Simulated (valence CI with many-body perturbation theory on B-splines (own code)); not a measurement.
Values are calculated unless marked as measured or tabulated.
# A CI+MBPT run for No LXXI

The program does CI of the valence electrons with many-body perturbation theory for a frozen closed Dirac-Fock core.

Command, and the settings that its task file holds:

```sh
python run_cv.py task.json out
```

```
atom No  Z=102  mass_number=259  rms_radius_fm=5.8989
core [Ar] 3d10
valence 4s4
avg = 1
basis = S
breit = 1
cap = 10000
capref = 1200
cscale = 1
de = 0.0
dress = 0
eps = 2e-08
extrap = 1
h = 0.27
hh = 1
l2 = 3
lcore = 6
maxit = 60
n2 = 5
natural = 1
nlev = 21
nno = [3, 3, 3, 2, 1]
nroot = 26
nsp = [3, 3, 2, 1, 0]
pt2 = 1
qed = 1
rpa = 1
s1 = 1
s2 = 1
s3 = 1
screen = 1
tol = 2e-05
whole = 1
```

**Question.** What became of the run, and why?

**Answer.** It gave no result: a shell was given more electrons than it holds. The program said: "a valence shell holds more than 4l+2 electrons".
